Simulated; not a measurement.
Kinetic energies: the exact non-interacting value of the Kohn-Sham orbitals and orbital-free approximations, as 100 (|E| - |E exact|)/|E exact|, negative where the magnitude is too small. Species: Rg [Rn] 5f14 6d10 7s1; Xe [Xe]. Calculated with a radial shooting solver on a logarithmic mesh with Libxc functionals: non-relativistic Kohn-Sham, exchange-only LDA, spin-polarised, spherical densities, point nucleus. Every spin shell is full or empty, so the densities are truly spherical. Functionals are evaluated on that one density, not self-consistently.

functional	Rg	Xe
exact (hartree)	40057.0	7223.66
Thomas-Fermi	-4.14	-5.19
von Weizsacker	-68.32	-59.52
TF + vW	+27.53	+35.29
TF + vW/5	+2.19	+2.91
APBEK	+0.05	+0.10
revAPBEK	+0.17	+0.27
Perdew 92	-0.62	-0.68
Thakkar	-0.86	-0.62
PG1	+10.93	+14.57
DePristo-Kress	-0.20	-0.12
Ernzerhof	-0.45	-0.43

Time and hardware: of two timed runs behind this, the shorter took 0.19 s of wall time and the longer 0.33 s, on one thread (processor not recorded).
